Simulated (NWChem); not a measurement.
# BNH₃Cl₃; SMILES of its parts ClB(Cl)Cl.N

```xyz
8

B      0.0000     0.0000     0.0907
Cl     0.2650    -1.7606    -0.3704
Cl     1.3923     1.1098    -0.3704
Cl    -1.6572     0.6509    -0.3704
N      0.0000     0.0000     1.7267
H     -0.1442     0.9589     2.0809
H      0.9025    -0.3545     2.0809
H     -0.7583    -0.6044     2.0809
```
Atoms are numbered in this order, from 1.

All runs: NWChem. Pople sets run with spherical d functions. All runs use the structure optimised with PBE-D3(BJ)/def2-SVP. B3LYP is NWChem's, with the RPA form of VWN correlation. Ions are spin-unrestricted doublets at the neutral geometry; other ion states weren't tried.

**Question.** Order these by “ΔSCF minus −ε(HOMO) (eV)”, lowest first: B3LYP/6-31+G*; BHandHLYP/6-31+G*; PBE/6-31+G*; Hartree-Fock/6-31+G*.

**Answer.** Hartree-Fock/6-31+G* (-0.78), BHandHLYP/6-31+G* (1.17), B3LYP/6-31+G* (2.26), PBE/6-31+G* (2.96)
